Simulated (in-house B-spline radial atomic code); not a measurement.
Spin-orbit splittings of orbital energies (j = l + 1/2 less j = l - 1/2) and ratios of mean radii (lower j over upper j) along the 116-electron series, configuration [Rn] 5f14 6d10 7s2 7p4. Computed with a radial B-spline atomic code at the basis-set limit: Dirac-Hartree-Fock, average of the configuration, finite nuclei.

For ions that NIST doesn't list, the configuration is carried over from the isoelectronic series.

| ion | Z | splitting of 7p (eV) | radius ratio of 7p | splitting of 6p (eV) | radius ratio of 6p | splitting of 5f (eV) | radius ratio of 5f |
| --- | --- | --- | --- | --- | --- | --- | --- |
| Lv | 116 | 7.9807 | 0.69699 | 65.766 | 0.80664 | 8.8034 | 0.97778 |
| Ts+ | 117 | 10.233 | 0.74214 | 71.54 | 0.80548 | 9.4192 | 0.97782 |
| Og2+ | 118 | 12.707 | 0.76485 | 77.771 | 0.80412 | 10.064 | 0.97784 |

Time and hardware: 3 timed runs behind this took 2.4 to 2.6 s of wall time each, on one thread (processor not recorded).
